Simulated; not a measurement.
The gradient vanishes at this geometry of C2H10OSi2 (drawn as OCC([SiH3])[SiH3]) (point group C1).

```xyz
15

O      1.8174     0.6553     1.2300
C      0.4082     0.5050     1.2207
C     -0.0517     0.4295    -0.2242
Si    -1.8875     0.0585    -0.3692
Si     0.9637    -0.8413    -1.1855
H      2.1318     0.6025     2.1359
H     -0.0718     1.3499     1.7337
H      0.1181    -0.4134     1.7517
H      0.1118     1.4033    -0.7040
H     -2.3482     0.3102    -1.7586
H     -2.6737     0.9180     0.5605
H     -2.1601    -1.3633    -0.0212
H      2.2908    -0.3262    -1.6026
H      1.1348    -2.0606    -0.3507
H      0.2165    -1.2274    -2.4167
```
Charge 0, spin multiplicity 1.

Problem. A frequency calculation with PBE0/def2-TZVP, restricted follows. What does it show?

Solution. Minimum. Vibrational wavenumbers (cm⁻¹): 100, 117, 134, 166, 176, 244, 290, 401, 540, 576, 601, 661 (the lowest ones).
